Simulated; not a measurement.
Species: Mg4+. Configuration: [He] 2s2 2p3 3p1 (not the ground configuration). Method: scalar-relativistic Kohn-Sham, BLYP, spin-polarised, spherical densities, point nucleus; open shells are filled with parallel spins first; computed with a radial shooting solver on a logarithmic mesh with Libxc functionals.

Normalised radial functions P(r) = r R(r), r in bohr:

r,2s up,3s up
0.005263,0.1139,0.0464
0.005886,0.1264,0.0514
0.006637,0.1412,0.0574
0.007423,0.1563,0.0636
0.00837,0.1741,0.0708
0.009362,0.1923,0.0782
0.01056,0.2136,0.0869
0.01181,0.2351,0.0956
0.01321,0.2583,0.1051
0.01489,0.2851,0.1159
0.01665,0.3118,0.1268
0.01878,0.3421,0.1391
0.021,0.3718,0.1512
0.02368,0.4050,0.1646
0.02649,0.4367,0.1774
0.02986,0.4711,0.1913
0.0334,0.5028,0.2041
0.03736,0.5334,0.2164
0.04212,0.5637,0.2286
0.04712,0.5886,0.2384
0.05312,0.6099,0.2467
0.05942,0.6230,0.2515
0.067,0.6275,0.2527
0.07494,0.6209,0.2492
0.08449,0.5994,0.2394
0.0945,0.5638,0.2237
0.1057,0.5109,0.2006
0.1192,0.4331,0.1670
0.1333,0.3392,0.1267
0.1503,0.2153,0.0739
0.1681,0.0782,0.0158
0.1895,-0.0894,-0.0546
0.212,-0.2617,-0.1261
0.239,-0.4576,-0.2058
0.2674,-0.6439,-0.2792
0.2991,-0.8249,-0.3470
0.3372,-1.0024,-0.4072
0.3771,-1.1420,-0.4455
0.4252,-1.2529,-0.4604
0.4756,-1.3119,-0.4442
0.5363,-1.3221,-0.3902
0.5998,-1.2809,-0.3038
0.6763,-1.1865,-0.1743
0.7564,-1.0598,-0.0240
0.8461,-0.9071,0.1460
0.954,-0.7300,0.3367
1.067,-0.5665,0.5078
1.203,-0.4070,0.6665
1.346,-0.2814,0.7773
1.517,-0.1766,0.8433
1.697,-0.1062,0.8490
1.913,-0.0563,0.7957
2.14,-0.0284,0.6998
2.394,-0.0129,0.5750
2.699,-0.0049,0.4302
3.019,-0.0017,0.3030
3.404,-0.0005,0.1897
3.807,-0.0001,0.1114
4.293,0.0000,0.0564
4.801,0.0000,0.0266
5.413,0.0000,0.0104
6.055,0.0000,0.0037

2s up: eigenvalue -182.03 eV, 1 radial node at r = 0.178 bohr, <r> = 0.627 bohr, 90 % of the charge inside 0.975 bohr. 3s up (empty): eigenvalue -53.259 eV, 2 radial nodes at r = 0.173, 0.769 bohr, <r> = 1.78 bohr, 90 % of the charge inside 2.60 bohr.

The calculation behind this took 0.13 s (wall time) on one thread (processor not recorded).
